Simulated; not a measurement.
Species: the tantalum ion Ta1.75+. Configuration: [Xe] 4f14 5d(up 1.75, down 1.5) (fractional occupations, a model configuration).

Calculated with a radial shooting solver on a logarithmic mesh with Libxc functionals: scalar-relativistic Kohn-Sham, PBE, spin-polarised, spherical densities, finite nucleus; Fermi nuclear charge, rms radius 5.3507 fm.

Energy parts (eV):
part                       energy
total                  -424540.63
kinetic                 466292.77
electron-nucleus      -1047456.05
Hartree                 165188.12
exchange-correlation     -8565.47

Orbitals (lengths in bohr, moments of r in powers of bohr; <r^-3> diverges for s and p1/2):
| orbital | occ. | eigenvalue (eV) | <1/r> | <r^-3> |
|---|---|---|---|---|
| 1s down | 1 | -67359.50 | 85.40 | - |
| 1s up | 1 | -67359.50 | 85.40 | - |
| 2s up | 1 | -11584.25 | 19.96 | - |
| 2s down | 1 | -11584.24 | 19.96 | - |
| 2p up | 3 | -10155.58 | 18.15 | 18740 |
| 2p down | 3 | -10155.58 | 18.15 | 18740 |
| 3s up | 1 | -2663.590 | 7.387 | - |
| 3s down | 1 | -2663.589 | 7.387 | - |
| 3p up | 3 | -2238.459 | 6.836 | 4158 |
| 3p down | 3 | -2238.457 | 6.836 | 4158 |
| 3d up | 5 | -1741.764 | 6.463 | 537.4 |
| 3d down | 5 | -1741.759 | 6.463 | 537.4 |
| 4s up | 1 | -553.1620 | 3.134 | - |
| 4s down | 1 | -553.1553 | 3.134 | - |
| 4p up | 3 | -413.6600 | 2.851 | 959.3 |
| 4p down | 3 | -413.6539 | 2.851 | 959.3 |
| 4d up | 5 | -234.9093 | 2.532 | 105.6 |
| 4d down | 5 | -234.9019 | 2.532 | 105.6 |
| 5s up | 1 | -85.7175 | 1.210 | - |
| 5s down | 1 | -85.6216 | 1.211 | - |
| 5p up | 3 | -52.2261 | 1.012 | 131.6 |
| 5p down | 3 | -52.0917 | 1.013 | 131.9 |
| 4f up | 7 | -37.4167 | 2.002 | 17.27 |
| 4f down | 7 | -37.3945 | 2.003 | 17.28 |
| 5d up | 1.75 | -15.9217 | 0.6384 | 6.227 |
| 5d down | 1.5 | -15.7465 | 0.6380 | 6.228 |

The highest occupied level is 5d down at -15.747 eV. The density falls to 0.001 e/bohr^3 at r = 3.86 bohr. Spin moment in Bohr magnetons: 0.25. The spin density at the nucleus is -1.085 e/bohr^3 (1s -0.003, 2s -0.066, 3s 0.016, 4s 0.071, 5s -1.103). Summed over all electrons, <r^2> = 43.43 bohr^2, which gives a Langevin (diamagnetic) susceptibility term of -34.4 x 10^-6 cm^3/mol. The electron density at the nucleus is 1.395e+06 e/bohr^3 (large components only).

Timing: the run behind this needed 0.27 s of wall time on one thread of Arm Neoverse V2. The host was shared with other jobs.
